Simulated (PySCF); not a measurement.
NMR parameters of Ga(NCMe)F3

Ga(NCMe)F3, C2H3F3GaN.

Bonds: Ga1-N2 2.057 Å, Ga1-F8 1.750 Å, Ga1-F9 1.750 Å, Ga1-F10 1.750 Å, N2-C3 1.150 Å, C3-C4 1.444 Å. C4 carries H5, H6, H7.

GIAO calculations in PySCF 2.14.0 with density-fitted response routines on the PBE0-D3(BJ)/def2-SVP structure: isolated species, non-relativistic, equivalent atoms averaged; basis pcSseg-1 (pcSseg-2 on Ga).

(1) Give the isotropic shieldings (ppm) with B3LYP, PBE, PBE0.

(2) And the chemical shifts, against references computed in the same way?

(3) Which part of the shielding of Ga1 depends on the functional?

(4) What couplings does PBE/pcJ-1 (pcSseg-1 on Ga) (spin–dipole term only in couplings to heteroatoms) give?

## Answers

(1) 
```csv
atoms,environment,B3LYP,PBE,PBE0
Ga1,"Ga bonded to 3 F, N",1653,1602,1670
F8/F9/F10,fluorine bonded to Ga,377.1,357.1,384.5
N2,"nitrogen bonded to C, Ga",29.9,33.9,33.9
C3,"carbon bonded to C, N",60.5,64.7,63.9
C4,"carbon bonded to C, 3 H",179.1,179.9,183.6
H5/H6/H7,hydrogen on a carbon bonded to C,29.10,28.97,28.96
HOMO–LUMO gap (eV),–,8.12,5.56,8.72
```

(2) 
```tsv
atoms	nucleus, reference	B3LYP	PBE	PBE0
Ga1	71Ga, [Ga(H2O)6]3+	146	145	147
F8/F9/F10	19F, CFCl3	-205.1	-212.4	-207.3
N2	15N, NH3	233.7	231.2	231.7
C3	13C, TMS	118.7	115.4	120.5
C4	13C, TMS	0.1	0.1	0.8
H5/H6/H7	1H, TMS	2.28	2.23	2.30
```

(3) Diamagnetic: B3LYP 2642, PBE 2643, PBE0 2642 ppm; paramagnetic: B3LYP -990, PBE -1042, PBE0 -972 ppm. The diamagnetic part, set mainly by inner electrons, hardly moves; the paramagnetic part goes with low-lying magnetically allowed excitations and carries the spread.

(4) 1J(C4,H5) = 133.4, 1J(C3,C4) = 61.5, 1J(N2,C3) = -32.5, 2J(F8,F9) = -142.3, 2J(H5,H6) = -16.4, 2J(C3,H5) = -8.5, 2J(N2,F8) = -4.1 Hz (averaged over equivalent pairs; isotopes 13C, 1H, 15N, 19F).

Relativistic effects, spin–orbit coupling among them, are left out; they matter for Ga and for the light atoms bonded to it. Unscaled 19F shifts against computed CFCl3 carry errors that often reach 10 to 50 ppm. Experimental scales use liquid or dissolved standards, which lie at an offset from isolated NH3 (liquid NH3: subtract about 20 ppm). Unscaled 15N shifts of sp2 nitrogen come out 20 to 40 ppm too high even then.

Wall-clock times with 10 atoms in the input: B3LYP/pcSseg-1 Ga:pcSseg-2 NMR shielding, 20 s; PBE/pcSseg-1 Ga:pcSseg-2 NMR shielding, 26 s; PBE0/pcSseg-1 Ga:pcSseg-2 NMR shielding, 28 s; PBE/pcJ-1 Ga:pcSseg-1 indirect spin-spin coupling, 37 s. They ran on one thread of Arm Neoverse V1. Each time covers all that its run computed. The hosts were shared with other jobs, which can slow a run.
